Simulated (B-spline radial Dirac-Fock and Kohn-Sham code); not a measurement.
**Md³⁵⁺: scattering cross sections and density moments**

System: Md³⁵⁺, [Kr] 4d10 4f14 5s2 5p4.

Level of theory: Dirac-Fock orbitals of the configuration average with a finite nucleus; a radial finite-basis atomic code.

* Sum of ⟨r⟩: 15.40 bohr
* Sum of ⟨r²⟩: 5.582 bohr²
* Sum of ⟨1/r⟩: 896.79 per bohr
* Langevin diamagnetic susceptibility: -4.42 × 10⁻⁶ cm³/mol
* Lamb shielding (α²/3)Σ⟨1/r⟩: 15920 ppm

Coherent scattering is the Thomson cross section weighted by f₀², without anomalous dispersion; incoherent scattering is Klein-Nishina weighted by S. The Lamb formula is the non-relativistic shielding expression. Electron correlation is left out. A dash stands where the photon energy is too low for the impulse approximation behind that column.

| hν (keV) | coherent (b) | incoherent (b) | incoherent per electron (b) |
| --- | --- | --- | --- |
| 5 | 2631 | – | – |
| 8.0478 | 2297 | 3.563 | 0.0540 |
| 20 | 1159 | 10.67 | 0.162 |
| 50 | 355.8 | 19.95 | 0.302 |
| 100 | 120.3 | 23.88 | 0.362 |
| 200 | 37.05 | 23.22 | 0.352 |
| 500 | 7.055 | 18.16 | 0.275 |
| 1000 | 1.896 | 13.65 | 0.207 |

Incoherent scattering overtakes coherent scattering between 200 and 500 keV.

Values without a named source are computed, but for edge energies of neutral atoms, which are taken from tables.
